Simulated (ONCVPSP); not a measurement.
# Logarithmic derivatives: phosphorus, ONCV

| Quantity | Value |
| --- | --- |
| Element | P |
| Generator | ONCVPSP 4.0.1 |
| Type | optimised norm-conserving Vanderbilt (ONCV) |
| Functional | PBE |
| Relativity | scalar-relativistic |
| Frozen core | [Ne] |
| Valence charge | 5 |
| Reference configuration | 3s2 3p3 |
| Partial waves | 3s: rc 1.45 bohr, ncon 4, nbas 7, qcut 4.2 1/bohr, 3 projectors, debl 3.3 Ha; 3p: rc 2.05 bohr, ncon 4, nbas 8, qcut 3.7 1/bohr, 2 projectors, debl 4 Ha; d scattering state at 0.08 Ha: rc 1.65 bohr, ncon 3, nbas 7, qcut 5.5 1/bohr, 3 projectors, debl 2 Ha |
| Local potential | polynomial inside 0.90 bohr (lpopt 5, dvloc0 0 Ha) |
| Core correction | polynomial model core, fcfact 0.75 |

The phase is arctan(r·R′/R) of the radial function R(r), unwrapped; energies in Ha, scanned from -2 to 5 Ha. A pole is an energy at which the radial function vanishes at the test radius. The pseudo phase is shifted by a multiple of π to meet the all-electron one at the reference energy, and phase errors are pseudo minus all-electron; the curves can meet again beyond the range given. Levels narrower than the energy grid can be missing from the lists of poles.

For each channel, where are the poles, and over which energies does the pseudopotential scatter like the atom?

| channel | radius (bohr) | reference energy (Ha) | poles, all-electron | poles, pseudo | unbroken range about the reference energy with phases within 0.05 rad | phase error 1 Ha above the reference energy (rad) |
| --- | --- | --- | --- | --- | --- | --- |
| s | 1.47 | -0.51 | 3.17 | 3.17 | the whole range | -0.000 |
| p | 2.08 | -0.20 | 0.93 | 0.93 | the whole range | -0.001 |
| d | 1.68 | 0.08 | 2.41 | 2.41 | the whole range | -0.000 |

Note: ghosts flagged at negative energy: s at -16291.6 eV; GHOST(+) flagged for s at 229.7 eV. A true bound ghost makes a file unfit for plane-wave use.

Phases in the p channel:

```
E (Ha)  all-electron  pseudo
 -1.98         1.185   1.184
 -1.62         1.102   1.100
 -1.26         0.952   0.951
 -0.90         0.621   0.619
 -0.54        -0.172  -0.173
 -0.18        -0.966  -0.966
  0.18        -1.302  -1.302
  0.54        -1.462  -1.463
  0.90        -1.563  -1.565
  1.26        -1.644  -1.646
  1.62        -1.726  -1.729
  1.98        -1.833  -1.837
  2.34        -2.017  -2.025
  2.70        -2.471  -2.487
  3.06        -3.526  -3.538
  3.42        -4.162  -4.164
  3.78        -4.390  -4.390
  4.14        -4.499  -4.500
  4.50        -4.565  -4.566
  4.86        -4.610  -4.612
```

Run time: the ONCVPSP run behind this needed 3.2 s (wall time) on one thread (processor not recorded).
